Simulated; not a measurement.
Isolated molecules relaxed with PBE0-D4/def2-TZVP; ΔE leaves out vibrations. CCSD(T)/CBS adds triple-zeta CCSD(T) − MP2 to the extrapolated MP2 energy (def2 sets, frozen cores). Functionals use def2-TZVPP. B3LYP here is the variant with VWN-RPA as its local correlation; programs differ in this. One conformer a species, not always the lowest.

Consider the formal exchange of groups at a C–C bond: `C=CCCO` + `[CH3][AlH][OH]` → `C=[CH][Al]([CH3])[OH]` + `CCO`.

| level | ΔE (kJ/mol) |
| --- | --- |
| PBE-D4 | -36.4 |
| ωB97X-V | -34.8 |
| PBE | -38.4 |
| B3LYP | -43.1 |
| HF/def2-TZVPP | -42.5 |
| MP2/def2-QZVPP | -38.1 |
| SCS-MP2/def2-QZVPP | -38.8 |
| CCSD/CBS(def2) | -39.0 |

Problem. What does CCSD(T)/CBS give? (Estimate.)

Solution. The program gave: -38.5 kJ/mol. The listed levels differ from it by 2.1, 3.7, 0.1, -4.6, -4.0, 0.4, -0.3, -0.5 kJ/mol.

Largest T1 diagnostic among the species: 0.012.

The D4 term adds +3.2 kJ/mol with B3LYP and +1.5 kJ/mol with PBE0; it sums over pairs of atoms, weighted by their polarisabilities, and B3LYP, whose exchange is more repulsive, gets the larger term. In def2-TZVPP, CCSD(T) changes the Hartree–Fock value by +4.7 kJ/mol (the triples alone add +0.5 kJ/mol) and MP2 changes it by +4.9 kJ/mol.

CCSD(T)/CBS has its own doubt, a few kJ/mol and more with outer-core shells, so smaller differences from it don't rank the levels.

Wall times of runs on species here (8 to 13 atoms): PBE-D4/def2-TZVPP single point (4 runs), 2.1 to 3.1 s each; wB97X-V/def2-TZVPP single point (4 runs), 5.5 to 10 s each; PBE0-D4/def2-TZVP relaxation (4 runs), 14 to 41 s each; PBE0-D4/def2-TZVP vibrational analysis (3 runs), 63 s to 2.3 min each. They ran on 2 to 4 threads of AMD EPYC 7B13 or Arm Neoverse V1 (where recorded). Some hosts were shared with other jobs. The program was a development build.
